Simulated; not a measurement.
`B[SiH]([GeH3])C#N` + `OC(O)O` → `N#COC(O)O` + `B[SiH2][GeH3]`  (substitution at a C–Si bond)

Gas-phase electronic energies from the program, PBE0-D4/def2-TZVP geometries. CCSD(T)/CBS is the MP2 limit (def2-TZVPP, def2-QZVPP) plus CCSD(T) − MP2 in def2-TZVPP, frozen cores. Functionals use def2-TZVPP. For Ge outer-core shells are correlated without core-valence functions, which leaves a few kJ/mol of doubt a bond. Scalar relativity is left out up to krypton. One conformer a species, not always the lowest.

`B[SiH]([GeH3])C#N`:

```xyz
11

B     0.747   -1.827   -0.394
Si    0.788    0.113    0.046
Ge   -1.385    0.662    0.900
C     1.029    1.182   -1.446
N     1.154    1.842   -2.382
H     0.890   -2.625    0.483
H     0.489   -2.210   -1.493
H     1.816    0.528    1.033
H    -1.635   -0.136    2.188
H    -2.457    0.305   -0.138
H    -1.435    2.166    1.204
```

`OC(O)O`:

Cartesian coordinates in Å:
```
O -0.289 -0.303 1.330
C -0.174 0.256 0.080
O -1.044 -0.378 -0.790
O 1.106 0.111 -0.471
H -0.237 -1.260 1.216
H -0.422 1.319 0.207
H -0.671 -0.307 -1.674
H 1.731 0.564 0.103
```

`N#COC(O)O`:

```xyz
9

N    -2.466   -0.813   -0.756
C    -1.565   -0.751   -0.033
O    -0.546   -0.658    0.730
C     0.415    0.420    0.289
O     1.475    0.343    1.100
O     0.768    0.198   -1.005
H    -0.123    1.356    0.463
H     2.042   -0.378    0.797
H     0.001    0.284   -1.585
```

`B[SiH2][GeH3]`:

Z-matrix (Å, degrees):
```
Si
Ge 1 2.400
B 1 1.985 2 101.7
H 1 1.488 2 107.0 3 -121.5
H 1 1.488 2 107.0 3 121.5
H 2 1.538 1 109.7 3 179.5
H 2 1.538 1 110.8 3 59.7
H 2 1.538 1 110.8 3 -60.7
H 3 1.196 1 120.8 2 86.7
H 3 1.196 1 120.8 2 -86.8
```

CCSD(T)/CBS gives +132.2 kJ/mol.

Question: Another level gave +107.1 kJ/mol. Which?
A. PBE-D4/def2-TZVPP
B. CCSD/def2-TZVPP
C. BLYP/def2-TZVPP
D. B2PLYP/def2-TZVPP

Answer: C. BLYP 107.1, PBE-D4 101.1, CCSD/def2-TZVPP 130.2, B2PLYP 120.5 kJ/mol.

Largest T1 diagnostic among the species: 0.014.

From PBE to PBE0 (25 % exact exchange), in def2-TZVPP and without D4, ΔE moves by +8.8 kJ/mol. At CCSD(T), def2-SVP lies −22.8 kJ/mol from the extrapolated value and def2-TZVPP −5.4 kJ/mol. Leaving LDA and LC-ωPBE aside and taking each functional with its dispersion term where it has one, the values, not all of them listed here, spread over 22.1 kJ/mol, from revPBE-D4 to BHLYP-D4. LDA lies −11.2 kJ/mol from PBE without D4.

CCSD(T)/CBS has its own doubt, a few kJ/mol and more with outer-core shells, so smaller differences from it don't rank the levels.

Wall-clock times of runs on species here (8 to 11 atoms): revPBE-D4/def2-TZVPP single point (4 runs), 1.1 to 2.9 s each; LC-wPBE/def2-TZVPP single point (4 runs), 1.6 to 3.6 s each; BHLYP-D4/def2-TZVPP single point (4 runs), 1.8 to 4.5 s each; CCSD(T)/def2-SVP single point (4 runs), 1.9 to 6 s each; PBE0-D4/def2-TZVP relaxation (4 runs), 13 to 39 s each; PBE0-D4/def2-TZVP vibrational analysis (4 runs), 61 s to 2.6 min each. They ran on 2 to 4 threads of various Arm Neoverse and Intel Xeon processors (where recorded). Some hosts were shared, and the program was a development build.
